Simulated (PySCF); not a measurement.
From one molecule to another.

First species: C4H7NOSi.
Atom-mapped SMILES: `[CH3:1][O:2][SiH2:3]/[CH:4]=[CH:5]\[C:6]#[N:7]` (hydrogens: H8, H9, H10 on C1; H11, H12 on Si3; H13 on C4; H14 on C5)

Second species: C₅H₈.
InChI=1S/C5H8/c1-3-5-4-2/h1H,4-5H2,2H3

Levels: CAM-B3LYP/def2-SVPD for dipole moment, HOMO energy, LUMO energy, HOMO–LUMO gap, static isotropic polarisability and electronic spatial extent ⟨r²⟩ about the centre of nuclear charge; TDDFT CAM-B3LYP/def2-SVPD for lowest singlet excitation; TDA CAM-B3LYP/def2-SVPD for lowest triplet excitation (Tamm–Dancoff); GFN2-xTB for rotational constant A and rotational constant C. Geometries: GFN2-xTB. Each species is one conformer at its optimised geometry, gas phase, non-relativistic unless stated. Electronic properties by PySCF.

The conformers computed, where there is a choice (atom-mapped SMILES and torsion angles):
- `[CH3:1][O:2][SiH2:3]/[CH:4]=[CH:5]\[C:6]#[N:7]`: C1–O2–Si3–C4 180°, O2–Si3–C4–C5 180°
- `[CH:1]#[C:2][CH2:3][CH2:4][CH3:5]`: C2–C3–C4–C5 180°

```
                                                         property    column X    column Y
                                                    dipole moment      3.80 D      0.85 D
                                                      HOMO energy    -9.60 eV    -9.06 eV
                                                      LUMO energy    -0.76 eV     1.34 eV
                                                    HOMO–LUMO gap     8.84 eV    10.40 eV
                                        lowest singlet excitation     6.08 eV     6.70 eV
                         lowest triplet excitation (Tamm–Dancoff)     3.62 eV     5.55 eV
                                  static isotropic polarisability     80.8 au     59.2 au
electronic spatial extent ⟨r²⟩ about the centre of nuclear charge  1271 bohr²   584 bohr²
                                            rotational constant A   7.024 GHz  23.390 GHz
                                            rotational constant C   0.872 GHz   2.156 GHz
```

**Question.** Which column belongs to which species?

**Answer.** Column X is the first species and column Y the second. The first has 14 atoms and 60 electrons, the second 13 and 38.

**Question.** How does each property change from the first species to the second?

**Answer.** dipole moment -2.95 D; HOMO energy +0.54 eV; LUMO energy +2.10 eV; HOMO–LUMO gap +1.56 eV; lowest singlet excitation +0.62 eV; lowest triplet excitation (Tamm–Dancoff) +1.93 eV; static isotropic polarisability -21.6 au; electronic spatial extent ⟨r²⟩ about the centre of nuclear charge -687 bohr²; rotational constant A +16.366 GHz; rotational constant C +1.284 GHz.

On the first: The dipole equals about 12.7 × 10⁻³⁰ C·m (1 D = 3.33564 × 10⁻³⁰ C·m). S1 lies 2.76 eV below the HOMO–LUMO gap; its leading configuration is HOMO→LUMO, weight 0.93.

On the second: The polarisability is 8.77 Å³ as a volume (1 au = 0.148185 Å³), or 1.56 au for each of the 38 electrons.

Of two timed runs behind this (TDDFT CAM-B3LYP/def2-SVPD; inputs of 13 to 14 atoms), the shorter took 15 s of wall time and the longer 31 s, on one thread of Intel Xeon 6975P-C (where recorded). Some hosts were shared with other jobs.
